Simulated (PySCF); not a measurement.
PySCF job for Al(F)(OH)(SH) (AlFH2OS), SMILES [F][Al]([SH])[OH], ωB97X/def2-TZVPD. The structure is a stationary point at PBE0-D3(BJ)/def2-SVP. One conformer was computed; it need not be the lowest.

```python
import numpy as np
from pyscf import gto, scf, dft, lo
from pyscf.data import radii
from pyscf.prop.polarizability import rks as pol

mol = gto.M(
    atom='''
    Al   -0.03373443   -0.44085214   -0.00000000
    F    -1.47569164   -1.26222292    0.00000000
    O     1.44791305   -1.25000120    0.00000000
    H     1.58353936   -2.19855251   -0.00000000
    S    -0.04702020    1.72057312    0.00000000
    H     1.30525186    1.76047634   -0.00000000
    ''',
    basis='def2-TZVPD',
    charge=0,
    spin=0,
    symmetry=True,
    max_memory=1600,
    verbose=4,
)
mf = dft.RKS(mol, xc='wb97x').density_fit(auxbasis='def2-universal-jkfit')
mf.grids.level = 3
mf.conv_tol = 1e-10
mf.max_cycle = 100
mf.kernel()
mf.analyze()

# [left out here: the lines that compute and print the populations, bond orders and multipoles]
```

It prints:

```
PySCF version 2.14.0

[INPUT] verbose = 4
[INPUT] num. atoms = 6
[INPUT] num. electrons = 48
[INPUT] charge = 0
[INPUT] spin (= nelec alpha-beta = 2S) = 0
[INPUT] symmetry True subgroup None
[INPUT] Mole.unit = angstrom
[INPUT] Symbol           X                Y                Z      unit          X                Y                Z       unit  Magmom
[INPUT]  1 Al    -0.033734430000  -0.440852140000   0.000000000000 AA   -0.063748833668  -0.833089806028   0.000000000000 Bohr   0.0
[INPUT]  2 F     -1.475691640000  -1.262222920000   0.000000000000 AA   -2.788653043910  -2.385255626949   0.000000000000 Bohr   0.0
[INPUT]  3 O      1.447913050000  -1.250001200000   0.000000000000 AA    2.736159116684  -2.362159923378   0.000000000000 Bohr   0.0
[INPUT]  4 H      1.583539360000  -2.198552510000   0.000000000000 AA    2.992455697869  -4.154662114375   0.000000000000 Bohr   0.0
[INPUT]  5 S     -0.047020200000   1.720573120000   0.000000000000 AA   -0.088855300322   3.251411974088   0.000000000000 Bohr   0.0
[INPUT]  6 H      1.305251860000   1.760476340000   0.000000000000 AA    2.466568538979   3.326818131377   0.000000000000 Bohr   0.0

nuclear repulsion = 199.679821291814
point group symmetry = Cs
symmetry origin: [2.75585058e-09 1.96846480e-09 0.00000000e+00]
symmetry axis x: [ 1.00000000e+00 -1.10165582e-09  0.00000000e+00]
symmetry axis y: [1.10165582e-09 1.00000000e+00 0.00000000e+00]
symmetry axis z: [0. 0. 1.]
num. orbitals of irrep A' = 128
num. orbitals of irrep A" = 59
number of shells = 69
number of NR pGTOs = 273
number of NR cGTOs = 187
basis = def2-TZVPD
ecp = {}


[settings echo left out]
init E= -817.110669611519
HOMO (A") = -0.352243205259551  LUMO (A') = -0.0756168322907769  gap/eV = 7.52739
cycle= 1 E= -816.970626381588  delta_E= 0.14  |g|= 0.938  |ddm|= 2.14
HOMO (A") = -0.309000496275953  LUMO (A') = 0.0241540091689435  gap/eV = 9.06560
cycle= 2 E= -816.944988733519  delta_E= 0.0256  |g|= 1.12  |ddm|= 1.15
[...]
MO #128 (A' #88), energy= 2.26307503467532 occ= 0
MO #129 (A" #41), energy= 2.27887816567782 occ= 0
MO #130 (A" #42), energy= 2.30713979980599 occ= 0
MO #131 (A" #43), energy= 2.31731338447705 occ= 0
MO #132 (A' #89), energy= 2.32139941024738 occ= 0
MO #133 (A' #90), energy= 2.38005205007862 occ= 0
MO #134 (A" #44), energy= 2.41947475089852 occ= 0
MO #135 (A' #91), energy= 2.43663629611723 occ= 0
MO #136 (A" #45), energy= 2.53111212221244 occ= 0
MO #137 (A' #92), energy= 2.54078989381009 occ= 0
MO #138 (A' #93), energy= 2.61083211022348 occ= 0
MO #139 (A' #94), energy= 2.67037320811136 occ= 0
MO #140 (A' #95), energy= 2.7714872585593 occ= 0
MO #141 (A' #96), energy= 2.87062423675306 occ= 0
MO #142 (A' #97), energy= 2.89060984915852 occ= 0
MO #143 (A' #98), energy= 2.8947386257628 occ= 0
MO #144 (A" #46), energy= 2.93967548366038 occ= 0
MO #145 (A' #99), energy= 3.09359284969858 occ= 0
MO #146 (A' #100), energy= 3.13551981380975 occ= 0
MO #147 (A' #101), energy= 3.24996130282253 occ= 0
MO #148 (A" #47), energy= 3.55367795061895 occ= 0
MO #149 (A' #102), energy= 3.59518342225793 occ= 0
MO #150 (A' #103), energy= 3.79761961547194 occ= 0
MO #151 (A' #104), energy= 3.94233769697966 occ= 0
MO #152 (A' #105), energy= 4.02339018217462 occ= 0
MO #153 (A' #106), energy= 4.41301730710533 occ= 0
MO #154 (A" #48), energy= 5.24322197827104 occ= 0
MO #155 (A' #107), energy= 5.27098630674012 occ= 0
MO #156 (A" #49), energy= 5.3123711184326 occ= 0
MO #157 (A' #108), energy= 5.34138042038487 occ= 0
MO #158 (A" #50), energy= 5.5343142118641 occ= 0
MO #159 (A' #109), energy= 5.57294741002143 occ= 0
MO #160 (A' #110), energy= 6.3952523847481 occ= 0
MO #161 (A" #51), energy= 6.54404528427765 occ= 0
MO #162 (A' #111), energy= 6.63638725913565 occ= 0
MO #163 (A" #52), energy= 6.65570610526319 occ= 0
MO #164 (A' #112), energy= 6.87360334556809 occ= 0
MO #165 (A" #53), energy= 6.99111230438733 occ= 0
MO #166 (A' #113), energy= 6.99229033618617 occ= 0
MO #167 (A" #54), energy= 7.00877850384193 occ= 0
MO #168 (A' #114), energy= 7.01821420244291 occ= 0
MO #169 (A" #55), energy= 7.04289651974904 occ= 0
MO #170 (A' #115), energy= 7.05271267061617 occ= 0
MO #171 (A' #116), energy= 7.07260920610193 occ= 0
MO #172 (A' #117), energy= 7.22524714910926 occ= 0
MO #173 (A' #118), energy= 8.19606063393901 occ= 0
MO #174 (A" #56), energy= 8.58281916426598 occ= 0
MO #175 (A' #119), energy= 8.60383150420777 occ= 0
MO #176 (A" #57), energy= 8.65285151945281 occ= 0
MO #177 (A' #120), energy= 8.76659690397697 occ= 0
MO #178 (A' #121), energy= 8.91637627786196 occ= 0
MO #179 (A" #58), energy= 9.04355388859988 occ= 0
MO #180 (A' #122), energy= 9.2110225406317 occ= 0
MO #181 (A' #123), energy= 9.3807999133831 occ= 0
MO #182 (A" #59), energy= 9.41257999824726 occ= 0
MO #183 (A' #124), energy= 9.80725790938376 occ= 0
MO #184 (A' #125), energy= 9.94647322735628 occ= 0
MO #185 (A' #126), energy= 19.3323017201731 occ= 0
MO #186 (A' #127), energy= 43.7974776517879 occ= 0
MO #187 (A' #128), energy= 57.2066620145457 occ= 0
 ** Mulliken pop on meta-lowdin orthogonal AOs  **
 ** Mulliken pop  **
pop of  0 Al 1s           1.99997
pop of  0 Al 2s           1.99927
pop of  0 Al 3s           0.57630
pop of  0 Al 4s           0.00626
pop of  0 Al 5s           0.00024
pop of  0 Al 6s           0.00036
pop of  0 Al 2px          1.99986
pop of  0 Al 2py          1.99984
pop of  0 Al 2pz          1.99983
pop of  0 Al 3px          0.34036
pop of  0 Al 3py          0.46412
pop of  0 Al 3pz          0.31002
pop of  0 Al 4px          0.00797
pop of  0 Al 4py          0.01011
pop of  0 Al 4pz          0.00271
pop of  0 Al 5px          0.00042
pop of  0 Al 5py          0.00068
pop of  0 Al 5pz          0.00044
pop of  0 Al 6px          0.00102
pop of  0 Al 6py          0.00048
pop of  0 Al 6pz          0.00005
pop of  0 Al 3dxy         0.00622
pop of  0 Al 3dyz         0.01225
pop of  0 Al 3dz^2        0.00263
pop of  0 Al 3dxz         0.01261
pop of  0 Al 3dx2-y2      0.00968
pop of  0 Al 4dxy         0.00158
pop of  0 Al 4dyz         0.00009
pop of  0 Al 4dz^2        0.00030
pop of  0 Al 4dxz         0.00023
pop of  0 Al 4dx2-y2      0.00176
pop of  0 Al 5dxy         0.00378
pop of  0 Al 5dyz         0.00073
pop of  0 Al 5dz^2        0.00040
pop of  0 Al 5dxz         0.00095
pop of  0 Al 5dx2-y2      0.00272
pop of  0 Al 4f-3         0.00102
pop of  0 Al 4f-2         0.00063
pop of  0 Al 4f-1         0.00073
pop of  0 Al 4f+0         0.00142
pop of  0 Al 4f+1         0.00028
pop of  0 Al 4f+2         0.00051
pop of  0 Al 4f+3         0.00219
pop of  1 F 1s            1.99997
pop of  1 F 2s            1.83137
pop of  1 F 3s            0.00151
pop of  1 F 4s            0.00052
pop of  1 F 5s            0.00054
pop of  1 F 6s            0.00032
pop of  1 F 2px           1.87418
pop of  1 F 2py           1.90885
pop of  1 F 2pz           1.91146
pop of  1 F 3px           0.00139
pop of  1 F 3py           0.00335
pop of  1 F 3pz           0.00323
pop of  1 F 4px           0.00113
pop of  1 F 4py           0.00111
pop of  1 F 4pz           0.00079
pop of  1 F 5px           0.00058
pop of  1 F 5py           0.00097
pop of  1 F 5pz           0.00129
pop of  1 F 3dxy          0.00272
pop of  1 F 3dyz          0.00050
pop of  1 F 3dz^2         0.00096
pop of  1 F 3dxz          0.00150
pop of  1 F 3dx2-y2       0.00198
pop of  1 F 4dxy          0.00085
pop of  1 F 4dyz          0.00030
pop of  1 F 4dz^2         0.00038
pop of  1 F 4dxz          0.00062
pop of  1 F 4dx2-y2       0.00067
pop of  1 F 5dxy          0.00006
pop of  1 F 5dyz          0.00026
pop of  1 F 5dz^2         0.00027
pop of  1 F 5dxz          0.00016
pop of  1 F 5dx2-y2       0.00022
pop of  1 F 4f-3          0.00007
pop of  1 F 4f-2          0.00002
pop of  1 F 4f-1          0.00001
pop of  1 F 4f+0          0.00001
pop of  1 F 4f+1          0.00002
pop of  1 F 4f+2          0.00001
pop of  1 F 4f+3          0.00003
pop of  2 O 1s            1.99996
pop of  2 O 2s            1.61175
pop of  2 O 3s            0.00212
pop of  2 O 4s            0.00107
pop of  2 O 5s            0.00058
pop of  2 O 6s            0.00016
pop of  2 O 2px           1.79979
pop of  2 O 2py           1.48799
pop of  2 O 2pz           1.85766
pop of  2 O 3px           0.00394
pop of  2 O 3py           0.00326
pop of  2 O 3pz           0.00542
pop of  2 O 4px           0.00150
pop of  2 O 4py           0.00096
pop of  2 O 4pz           0.00114
pop of  2 O 5px           0.00093
pop of  2 O 5py           0.00074
pop of  2 O 5pz           0.00166
pop of  2 O 3dxy          0.00190
pop of  2 O 3dyz          0.00043
pop of  2 O 3dz^2         0.00198
pop of  2 O 3dxz          0.00174
pop of  2 O 3dx2-y2       0.00354
pop of  2 O 4dxy          0.00059
pop of  2 O 4dyz          0.00025
pop of  2 O 4dz^2         0.00042
pop of  2 O 4dxz          0.00045
pop of  2 O 4dx2-y2       0.00025
pop of  2 O 5dxy          0.00032
pop of  2 O 5dyz          0.00033
pop of  2 O 5dz^2         0.00055
pop of  2 O 5dxz          0.00006
pop of  2 O 5dx2-y2       0.00069
pop of  2 O 4f-3          0.00042
pop of  2 O 4f-2          0.00007
pop of  2 O 4f-1          0.00028
pop of  2 O 4f+0          0.00013
pop of  2 O 4f+1          0.00009
pop of  2 O 4f+2          0.00001
pop of  2 O 4f+3          0.00016
pop of  3 H 1s            0.62546
pop of  3 H 2s            0.00555
pop of  3 H 3s            0.00569
pop of  3 H 2px           0.00249
pop of  3 H 2py           0.00115
pop of  3 H 2pz           0.00290
pop of  3 H 3px           0.00077
pop of  3 H 3py           0.00022
pop of  3 H 3pz           0.00046
pop of  4 S 1s            1.99999
pop of  4 S 2s            1.99971
pop of  4 S 3s            1.67469
pop of  4 S 4s            0.00196
pop of  4 S 5s            0.00092
pop of  4 S 6s            0.00032
pop of  4 S 2px           1.99987
pop of  4 S 2py           1.99989
pop of  4 S 2pz           1.99992
pop of  4 S 3px           1.21602
pop of  4 S 3py           1.54707
pop of  4 S 3pz           1.85197
pop of  4 S 4px           0.00687
pop of  4 S 4py           0.00224
pop of  4 S 4pz           0.00135
pop of  4 S 5px           0.00023
pop of  4 S 5py           0.00072
pop of  4 S 5pz           0.00054
pop of  4 S 6px           0.00009
pop of  4 S 6py           0.00021
pop of  4 S 6pz           0.00056
pop of  4 S 7px           0.00004
pop of  4 S 7py           0.00019
pop of  4 S 7pz           0.00005
pop of  4 S 3dxy          0.00311
pop of  4 S 3dyz          0.00544
pop of  4 S 3dz^2         0.00712
pop of  4 S 3dxz          0.00150
pop of  4 S 3dx2-y2       0.01587
pop of  4 S 4dxy          0.00090
pop of  4 S 4dyz          0.00059
pop of  4 S 4dz^2         0.00044
pop of  4 S 4dxz          0.00021
pop of  4 S 4dx2-y2       0.00077
pop of  4 S 5dxy          0.00018
pop of  4 S 5dyz          0.00015
pop of  4 S 5dz^2         0.00022
pop of  4 S 5dxz          0.00009
pop of  4 S 5dx2-y2       0.00009
pop of  4 S 4f-3          0.00024
pop of  4 S 4f-2          0.00002
pop of  4 S 4f-1          0.00044
pop of  4 S 4f+0          0.00051
pop of  4 S 4f+1          0.00039
pop of  4 S 4f+2          0.00002
pop of  4 S 4f+3          0.00018
pop of  5 H 1s            0.86306
pop of  5 H 2s            0.00619
pop of  5 H 3s            0.00118
pop of  5 H 2px           0.00375
pop of  5 H 2py           0.00107
pop of  5 H 2pz           0.00158
pop of  5 H 3px           0.00074
pop of  5 H 3py           0.00115
pop of  5 H 3pz           0.00014
 [note: PySCF takes these on meta-Lowdin orbitals]
 ** Mulliken atomic charges  **
charge of    0Al =      1.21699
charge of    1F =     -0.55419
charge of    2O =     -0.79532
charge of    3H =      0.35530
charge of    4S =     -0.34393
charge of    5H =      0.12115
Dipole moment(X, Y, Z, Debye):  1.45058, -0.94115,  0.00000
Mulliken charges [ 0.5999 -0.3163 -0.4043  0.2937 -0.3753  0.2023] spin [0. 0. 0. 0. 0. 0.]
lowdin charges [ 0.0563 -0.197  -0.1662  0.0382  0.4626 -0.1939] spin [0. 0. 0. 0. 0. 0.]
meta_lowdin charges [ 1.217  -0.5542 -0.7953  0.3553 -0.3439  0.1212] spin [0. 0. 0. 0. 0. 0.]
IAO charges [ 1.3045 -0.5768 -0.8446  0.3766 -0.3772  0.1174] spin [0. 0. 0. 0. 0. 0.]
bond order Al1-F2: Mayer 1.001, Wiberg (Lowdin) 1.691
bond order Al1-O3: Mayer 1.187, Wiberg (Lowdin) 1.611
bond order F2-O3: Mayer 0.001, Wiberg (Lowdin) 0.168
bond order Al1-H4: Mayer 0.025, Wiberg (Lowdin) 0.164
bond order O3-H4: Mayer 0.916, Wiberg (Lowdin) 1.270
bond order Al1-S5: Mayer 1.213, Wiberg (Lowdin) 1.614
bond order F2-S5: Mayer -0.009, Wiberg (Lowdin) 0.172
bond order O3-S5: Mayer -0.035, Wiberg (Lowdin) 0.203
bond order Al1-H6: Mayer 0.016, Wiberg (Lowdin) 0.256
bond order S5-H6: Mayer 0.946, Wiberg (Lowdin) 1.388
dipole / D [ 1.4506 -0.9411  0.    ] traceless quadrupole (Buckingham) / D A [[-4.7726 -2.9593  0.    ]
 [-2.9593  2.6988  0.    ]
 [ 0.      0.      2.0737]]
ESP charges [ 0.9792 -0.3972 -0.8292  0.4456 -0.3851  0.1867]
Isotropic polarizability 47.9043474536
Polarizability anisotropy 11.7724229704
```

Self-consistency was reached.

Cost: around 50 core-seconds (rough).
